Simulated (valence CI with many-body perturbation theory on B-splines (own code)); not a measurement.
# E1 line list for Ac58+

Computed by relativistic CI+MBPT: three valence electrons over a frozen Dirac-Fock core [Ar] 3d10, a basis of 11 s, 11 p, 9 d, 7 f, 5 g, 2 h, 1 i functions for each j, with the one-electron correlation potential Σ1, the two-electron term Σ2, the three-electron term Σ3, Breit, model QED; selected CI, second order for the rest (own B-spline code, finite nucleus).

No measured spectrum was set against this ion. As an estimate, large intervals hold to a few tenths of a per cent, small ones and those within an open d or f shell to about a per cent.

Lines 101 to 150 of 281 in falling wavelength, among levels below 8869.3 × 10³ cm⁻¹, chosen from the strongest by gf and those to the six lowest levels. Wavelengths and rates use the calculated energies. Electric multipoles are in the length gauge, E1 and E2 with the static RPA response of the core. Weak lines are less certain than strong ones. Lines between different terms over intervals too small for the method are left out, as are lines whose strength nearly cancels. The highest levels of a list are the least certain.

Levels are named by their leading jj configuration (3d3/2^4 stands for four electrons in 3d with j = 3/2), which in mixed levels can hold well under half, so a name can repeat and another be missing. Letters in brackets count levels of one name in rising energy.

| λ vac (Å) | Upper | Lower | A (s⁻¹) | S (a.u.) |
| --- | --- | --- | --- | --- |
| 45.78 | (4p1/2 4p3/2 4d5/2) J=7/2 [b] | (4p1/2 4p3/2^2) J=5/2 | 1.04e+12 | 3.93e-01 |
| 45.72 | (4p1/2 4p3/2 4d5/2) J=5/2 [b] | (4p1/2 4p3/2^2) J=5/2 | 1.66e+11 | 4.70e-02 |
| 45.71 | (4s 4p1/2 4d5/2) J=5/2 [a] | (4s 4p1/2 4p3/2) J=3/2 [a] | 6.86e+11 | 1.94e-01 |
| 45.66 | (4s 4p1/2 4f5/2) J=3/2 | (4s 4p1/2 4d3/2) J=3/2 [b] | 1.23e+11 | 2.32e-02 |
| 45.57 | (4s 4p3/2 4d5/2) J=3/2 [b] | (4s 4p3/2^2) J=1/2 | 6.48e+11 | 1.21e-01 |
| 45.56 | (4s 4p3/2 4d5/2) J=5/2 [b] | (4s 4p3/2^2) J=3/2 | 1.31e+12 | 3.67e-01 |
| 45.46 | (4s 4p3/2 4d5/2) J=7/2 [a] | (4s 4p3/2^2) J=5/2 | 6.41e+11 | 2.38e-01 |
| 45.45 | (4p1/2 4p3/2 4d5/2) J=5/2 [b] | (4p1/2 4p3/2^2) J=3/2 | 1.23e+12 | 3.41e-01 |
| 45.30 | (4s 4p3/2 4d5/2) J=3/2 [a] | (4s 4p3/2^2) J=5/2 | 1.36e+11 | 2.50e-02 |
| 45.19 | (4s 4p1/2 4f5/2) J=3/2 | (4s 4p1/2 4d3/2) J=1/2 | 3.86e+11 | 7.04e-02 |
| 45.15 | (4s^2 4f5/2) J=5/2 | (4s^2 4d3/2) J=3/2 | 3.61e+11 | 9.84e-02 |
| 44.98 | (4p1/2 4p3/2 4d5/2) J=3/2 [b] | (4p1/2 4p3/2^2) J=5/2 | 8.95e+10 | 1.61e-02 |
| 44.94 | (4s 4p1/2 4d5/2) J=5/2 [b] | (4s 4p1/2 4p3/2) J=5/2 | 1.51e+11 | 4.04e-02 |
| 44.58 | (4s 4p1/2 4d5/2) J=3/2 | (4s 4p1/2 4p3/2) J=5/2 | 2.66e+10 | 4.66e-03 |
| 43.75 | (4s 4p3/2 4d5/2) J=7/2 [b] | (4s 4p3/2^2) J=5/2 | 7.63e+11 | 2.52e-01 |
| 43.57 | (4s 4p1/2 4f5/2) J=7/2 | (4s 4p1/2 4d3/2) J=5/2 | 4.48e+11 | 1.46e-01 |
| 43.57 | (4p1/2^2 4f5/2) J=5/2 | (4p1/2^2 4d3/2) J=3/2 | 5.50e+11 | 1.35e-01 |
| 43.24 | (4s 4p1/2 4f5/2) J=5/2 [a] | (4s 4p1/2 4d3/2) J=3/2 [a] | 5.30e+11 | 1.27e-01 |
| 43.15 | (4s 4p1/2 4d5/2) J=5/2 [b] | (4s 4p1/2 4p3/2) J=3/2 [a] | 1.08e+10 | 2.58e-03 |
| 42.82 | (4s 4p1/2 4d5/2) J=3/2 | (4s 4p1/2 4p3/2) J=3/2 [a] | 8.91e+10 | 1.38e-02 |
| 42.69 | (4s 4p1/2 4f5/2) J=5/2 [b] | (4s 4p1/2 4d3/2) J=5/2 | 1.28e+11 | 2.94e-02 |
| 41.60 | (4s 4p3/2 4d5/2) J=5/2 [b] | (4s 4p3/2^2) J=5/2 | 8.27e+10 | 1.76e-02 |
| 35.96 | (4s^2 4f5/2) J=5/2 | (4s 4p1/2 4p3/2) J=3/2 [b] | 7.53e+10 | 1.04e-02 |
| 34.44 | (4s^2 4f5/2) J=5/2 | (4s 4p1/2 4p3/2) J=5/2 | 5.70e+08 | 6.90e-05 |
| 33.38 | (4s^2 4f5/2) J=5/2 | (4s 4p1/2 4p3/2) J=3/2 [a] | 3.39e+09 | 3.73e-04 |
| 32.87 | (4s^2 4f7/2) J=7/2 | (4s 4p1/2 4p3/2) J=5/2 | 6.31e+09 | 8.84e-04 |
| 32.29 | (4s 4p1/2 4p3/2) J=3/2 [a] | (4s^2 4p1/2) J=1/2 | 2.15e+10 | 1.43e-03 |
| 32.11 | (4p1/2 4p3/2 4d5/2) J=7/2 [a] | (4s 4p1/2 4d5/2) J=5/2 [b] | 1.37e+11 | 1.79e-02 |
| 32.02 | (4s 4p3/2 4d5/2) J=5/2 [a] | (4s^2 4d5/2) J=5/2 | 5.54e+11 | 5.38e-02 |
| 31.72 | (4s 4p3/2^2) J=5/2 | (4s^2 4p3/2) J=3/2 | 8.90e+11 | 8.41e-02 |
| 31.62 | (4p1/2 4p3/2 4d5/2) J=3/2 [a] | (4s 4p1/2 4d5/2) J=3/2 | 1.16e+12 | 7.26e-02 |
| 31.48 | (4p1/2 4p3/2 4d5/2) J=7/2 [a] | (4s 4p1/2 4d5/2) J=7/2 | 1.39e+11 | 1.71e-02 |
| 31.44 | (4p1/2 4p3/2^2) J=3/2 | (4s 4p1/2 4p3/2) J=1/2 | 1.69e+12 | 1.04e-01 |
| 31.43 | (4s 4p3/2 4d5/2) J=7/2 [a] | (4s^2 4d5/2) J=5/2 | 3.58e+11 | 4.39e-02 |
| 31.36 | (4s 4p3/2 4d5/2) J=3/2 [a] | (4s^2 4d5/2) J=5/2 | 3.28e+11 | 2.00e-02 |
| 31.31 | (4p1/2 4p3/2 4d5/2) J=5/2 [a] | (4s 4p1/2 4d5/2) J=5/2 [b] | 1.16e+12 | 1.05e-01 |
| 31.25 | (4p1/2 4p3/2^2) J=3/2 | (4s 4p1/2 4p3/2) J=3/2 [b] | 3.21e+11 | 1.93e-02 |
| 31.14 | (4p1/2 4p3/2 4d5/2) J=9/2 | (4s 4p1/2 4d5/2) J=7/2 | 1.34e+12 | 1.99e-01 |
| 31.12 | (4p1/2 4p3/2^2) J=5/2 | (4s 4p1/2 4p3/2) J=3/2 [b] | 1.58e+12 | 1.41e-01 |
| 31.00 | (4p1/2 4p3/2 4d3/2) J=5/2 [a] | (4s 4p1/2 4d3/2) J=5/2 | 6.72e+11 | 5.93e-02 |
| 30.83 | (4p1/2 4p3/2 4d5/2) J=7/2 [a] | (4s 4p1/2 4d5/2) J=5/2 [a] | 1.85e+12 | 2.14e-01 |
| 30.77 | (4p1/2 4p3/2 4d3/2) J=3/2 [a] | (4s 4p1/2 4d3/2) J=5/2 | 4.60e+11 | 2.64e-02 |
| 30.75 | (4p3/2^3) J=3/2 | (4s 4p3/2^2) J=3/2 | 4.63e+12 | 2.66e-01 |
| 30.71 | (4p1/2 4p3/2 4d5/2) J=5/2 [a] | (4s 4p1/2 4d5/2) J=7/2 | 3.96e+11 | 3.40e-02 |
| 30.61 | (4s 4p3/2 4d3/2) J=3/2 [b] | (4s^2 4d3/2) J=3/2 | 1.97e+12 | 1.12e-01 |
| 30.61 | (4p1/2 4p3/2 4d3/2) J=3/2 [b] | (4s 4p1/2 4d3/2) J=3/2 [b] | 4.86e+11 | 2.75e-02 |
| 30.61 | (4s 4p3/2 4d5/2) J=7/2 [b] | (4s^2 4d5/2) J=5/2 | 2.58e+12 | 2.92e-01 |
| 30.53 | (4p1/2 4p3/2^2) J=1/2 | (4s 4p1/2 4p3/2) J=1/2 | 7.31e+11 | 2.06e-02 |
| 30.49 | (4p1/2 4p3/2 4d5/2) J=5/2 [b] | (4s 4p1/2 4d5/2) J=3/2 | 6.63e+11 | 5.56e-02 |
| 30.46 | (4p1/2 4p3/2 4d3/2) J=5/2 [b] | (4s 4p1/2 4d3/2) J=3/2 [b] | 2.06e+12 | 1.72e-01 |

Time and hardware: the calculation behind this took 81 s of wall time on one thread of Intel Xeon 6975P-C (Granite Rapids). The host was shared with other jobs, which can slow a run.
